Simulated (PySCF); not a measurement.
One of the candidates below gave these computed data.

All candidates are C3H5Cl2NSi.

* 1H NMR: chemical shifts (computed TMS as zero) by class: 6.32 (1 H), 4.49 (2 H), 1.94 (2 H) ppm [GIAO PBE0/pcSseg-1]
* 13C NMR: chemical shifts (computed TMS as zero) by class: 122.1 (1 C), 86.1 (1 C), 31.7 (1 C) ppm [GIAO PBE0/pcSseg-1]
* Polarisability: 91.1 au [CAM-B3LYP/def2-SVPD]
* Dipole: 3.73 D [CAM-B3LYP/def2-SVPD]
* Triplet: lowest triplet excitation (Tamm–Dancoff): 6.00 eV [TDA CAM-B3LYP/def2-SVPD]
* Rotational structure: rotational constants A, B, C: 2.230, 0.823, 0.785 GHz [GFN2-xTB]

The electronic properties come from PySCF, for the isolated species, density fitting. Levels stand in brackets. Geometry: GFN2-xTB, one conformer, isolated molecule. Each NMR value is the plain mean over a class of atoms that symmetry, rotation or inversion makes alike.

**Question.** Which candidate is it?
A. `[H]/N=C\C(=C)[SiH](Cl)Cl`
B. `N#C[SiH2]CC(Cl)Cl`
C. `N#CC[SiH2]C(Cl)Cl`
D. `N#CC[Si@@H](Cl)CCl`

**Answer.** B. It is `N#C[SiH2]CC(Cl)Cl`. Numbering: `[N:1]#[C:2][SiH2:3][CH2:4][CH:5]([Cl:6])[Cl:7]`. Its formula, C3H5Cl2NSi, gives 2 degrees of unsaturation: 0 rings and 2 π bonds in the structure found. 3 carbons fall into 3 classes; from least to most shielded: cyano carbon [C2] (122.1 ppm), CHCl2 carbon [C5] (86.1 ppm), sp3 carbon bound to silicon [C4] (31.7 ppm). Hydrogen classes from least to most shielded: 1 H on a CHCl2 carbon, C5 (6.32 ppm), 2 H on an SiH2 silicon, Si3 (4.49 ppm), 2 H on an sp3 carbon bound to silicon, C4 (1.94 ppm). The optimised geometry has point group C1 and is an asymmetric top. NMR values of atoms bound to several Cl lack the spin–orbit term that these neighbours bring.

The others, at the same levels:
- `[H]/N=C\C(=C)[SiH](Cl)Cl` fails: its computed 13C shifts are 173.9 (1 C), 151.5 (1 C), 150.0 (1 C) ppm, 1H shifts are 10.84 (1 H), 8.15 (1 H), 6.60 (1 H), 6.56 (1 H), 6.12 (1 H) ppm and rotational constant A is 1.843 GHz (against 2.230 GHz).
- `N#CC[Si@@H](Cl)CCl` fails: its computed 13C shifts are 119.1 (1 C), 35.2 (1 C), 2.8 (1 C) ppm, 1H shifts are 5.33 (1 H), 3.47 (1 H), 3.22 (1 H), 2.47 (1 H), 1.81 (1 H) ppm and static isotropic polarisability is 89.0 au (against 91.1 au).
- `N#CC[SiH2]C(Cl)Cl` fails: its computed 13C shifts are 120.7 (1 C), 70.0 (1 C), -1.7 (1 C) ppm and rotational constant A is 2.105 GHz (against 2.230 GHz).

Each candidate is one conformer, not necessarily the lowest. Dipoles, sizes and rotational constants follow the conformer. The torsions of the flexible species, by atom-mapped SMILES:
- `[N:1]#[C:2][SiH2:3][CH2:4][CH:5]([Cl:6])[Cl:7]`: C2–Si3–C4–C5 43°, Si3–C4–C5–Cl6 54°
- `[H]/[N:4]=[CH:3]\[C:2](=[CH2:1])[SiH:5]([Cl:6])[Cl:7]`: C1–C2–C3–N4 178°, C1–C2–Si5–Cl6 5°
- `[N:1]#[C:2][CH2:3][Si@@H:4]([Cl:5])[CH2:6][Cl:7]`: C2–C3–Si4–Cl5 -178°, C3–Si4–C6–Cl7 -55°
- `[N:1]#[C:2][CH2:3][SiH2:4][CH:5]([Cl:6])[Cl:7]`: C2–C3–Si4–C5 -57°, C3–Si4–C5–Cl6 178°

Wall times with 12 atoms in the input: PBE0/pcSseg-1 NMR shielding (4 runs), 37 to 50 s each; TDDFT PBE0/def2-SVPD, 62 s; TDDFT CAM-B3LYP/def2-SVPD (3 runs), 79 to 88 s each. They ran on one thread of Arm Neoverse N1. The times give a sense of scale, and aren't a controlled comparison. The hosts were shared, so the times are rough.
